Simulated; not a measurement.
System: H3PO, charge 0, singlet. H3PO (SMILES OP).
wB97X-D3(BJ)/def2-SVP geometry:
```xyz
5

O      0.3962     0.4416     0.9254
P     -0.1358    -0.1011    -0.5540
H      0.1429    -0.1231     1.6650
H     -1.5078    -0.4064    -0.2643
H      0.2321    -1.4870    -0.4936
```
Charge 0, spin multiplicity 1.

Hartree-Fock and MP2 correlation energies in hartree. UHF or UKS for unpaired electrons; spin-orbit terms are left out. Correlated methods leave the cores frozen. No relativity.

```tsv
basis	X	E(HF)	E(corr, MP2)
cc-pV(T+d)Z	3	-417.39776	-0.40198
cc-pV(Q+d)Z	4	-417.40848	-0.43411
cc-pV(5+d)Z	5	-417.41098	withheld
```

Problem. Fit E(corr) = E∞ + A/X³ to X = 3 and 4, predict X = 5, and compare with the run.

Solution. A = (-0.40198 - (-0.43411))/(1/27 - 1/64) = 1.5006; E∞ = -0.43411 - A/64 = -0.45756; at X = 5, E∞ + A/125 = -0.44555. The run gave -0.44741, 1.86 mEh below the prediction. The same form on X = 4 and 5 gives E∞ = -0.46136, 3.81 mEh below the first estimate.
